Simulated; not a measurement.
At XLIII, 43 electrons, occupied as [Kr] 4d7 (the NIST ground configuration).

Calculated with a radial shooting solver on a logarithmic mesh with Libxc functionals: Dirac Kohn-Sham, exchange-only PBE, spin-unpolarised, spherical densities, finite nucleus; open shells fill j = l - 1/2 first; Fermi nuclear charge, rms radius 5.5391 fm.

Energy parts (hartree):
part                   energy
total             -21803.5940
kinetic            25909.3780
electron-nucleus  -52364.3313
Hartree             4986.6413
exchange            -335.2819

Orbitals (lengths in bohr, moments of r in powers of bohr):
orbital  occ.  eigenvalue (hartree)       <r^4>  <1/r>      <r>  small-component weight
1s1/2       2             -3585.510   2.958e-07  107.1  0.01529                1.06e-01
2s1/2       2             -706.6140  0.00004167  26.67  0.06359                2.46e-02
2p1/2       2             -682.5178  0.00002433  26.63  0.05196                2.48e-02
2p3/2       4             -586.9883  0.00004097  20.80  0.06125                2.15e-02
3s1/2       2             -223.8969    0.001440  9.851   0.1641                8.48e-03
3p1/2       2             -213.0921    0.001234  9.759   0.1547                8.42e-03
3p3/2       4             -191.1510    0.001782  8.239   0.1709                7.51e-03
3d3/2       4             -173.6856    0.001142  8.121   0.1480                7.36e-03
3d5/2       6             -169.0587    0.001271  7.792   0.1529                7.13e-03
4s1/2       2             -97.87528     0.02296  4.571   0.3373                3.51e-03
4p1/2       2             -93.10771     0.02271  4.490   0.3336                3.44e-03
4p3/2       4             -86.34881     0.03009  3.974   0.3590                3.14e-03
4d3/2       4             -78.77175     0.02824  3.847   0.3479                2.99e-03
4d5/2       3             -77.37359     0.03042  3.736   0.3549                2.91e-03
5s1/2       0             -54.31810      0.2045  2.540   0.5915                1.78e-03
5p1/2       0             -52.07186      0.2131  2.492   0.5952                1.74e-03
5p3/2       0             -49.30810      0.2640  2.278   0.6288                1.63e-03

The highest occupied level is 4d5/2 at -2105.4 eV. For comparison, the ionisation energy in NIST's Atomic Spectra Database is 2139 eV (theoretical). In exact Kohn-Sham theory the highest level is minus the ionisation energy, but local and semilocal functionals leave it too shallow, through self-interaction and a potential that decays too fast; potentials with the right tail come closer.

Beside tabulated values, note that spin-unpolarised runs miss the spin-polarisation part of the exchange energy of open shells.

The calculation behind this needed 0.11 s on one thread (processor not recorded).
